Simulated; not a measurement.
Values are calculated unless marked as measured or tabulated.
The flerovium ion Fl54+, 60 electrons, occupied as [Xe] 4f4 6s2 (not the ground configuration).

Code: a radial shooting solver on a logarithmic mesh with Libxc functionals. Model: Dirac Kohn-Sham, PBE, spin-unpolarised, spherical densities, point nucleus; open shells fill j = l - 1/2 first.

Energy parts (hartree):
part                        energy
total                  -47787.8216
kinetic                 73224.7497
electron-nucleus      -130871.5237
Hartree                 10470.0648
exchange-correlation     -611.1124

Orbitals (lengths in bohr, moments of r in powers of bohr; r(max) is where P^2 peaks; r(90%) holds 90 % of the orbital's charge):
orbital	occ.	eigenvalue (hartree)	r(max)	<r^4>	r(90%)
1s1/2	2	-7559.058	0.004910	5.373e-08	0.0180
2s1/2	2	-1631.180	0.03309	6.364e-06	0.0626
2p1/2	2	-1582.239	0.02137	3.336e-06	0.0527
2p3/2	4	-1137.648	0.03386	0.00001082	0.0713
3s1/2	2	-511.7093	0.09580	0.0002283	0.153
3p1/2	2	-490.6708	0.08728	0.0001855	0.145
3p3/2	4	-381.6176	0.1112	0.0004249	0.179
3d3/2	4	-353.5504	0.08391	0.0002533	0.158
3d5/2	6	-335.4884	0.08961	0.0003098	0.166
4s1/2	2	-210.9895	0.2090	0.003795	0.306
4p1/2	2	-201.3567	0.2036	0.003620	0.303
4p3/2	4	-166.9617	0.2438	0.006964	0.356
4d3/2	4	-153.7113	0.2284	0.006152	0.347
4d5/2	6	-148.0243	0.2381	0.007123	0.360
4f5/2	4	-131.8832	0.1898	0.004868	0.330
4f7/2	0	-130.0682	0.1937	0.005197	0.335
5s1/2	2	-109.2252	0.3911	0.03777	0.539
5p1/2	2	-104.6381	0.3912	0.03870	0.543
5p3/2	4	-91.34504	0.4513	0.06492	0.617
5d3/2	0	-84.92886	0.4485	0.06639	0.623
5d5/2	0	-82.67442	0.4626	0.07411	0.640
6s1/2	2	-66.74036	0.6495	0.2406	0.851
6p1/2	0	-64.35446	0.6565	0.2532	0.862
6p3/2	0	-57.90971	0.7358	0.3836	0.955

The highest occupied level is 6s1/2 at -1816.1 eV. The configuration is held as typed, so some empty levels lie below it. The density falls to 0.001 e/bohr^3 at r = 1.24 bohr. Summed over all electrons, <r^2> = 4.039 bohr^2, which gives a Langevin (diamagnetic) susceptibility term of -3.2 x 10^-6 cm^3/mol.

Run time: the run behind this took 0.15 s of wall time on one thread (processor not recorded).
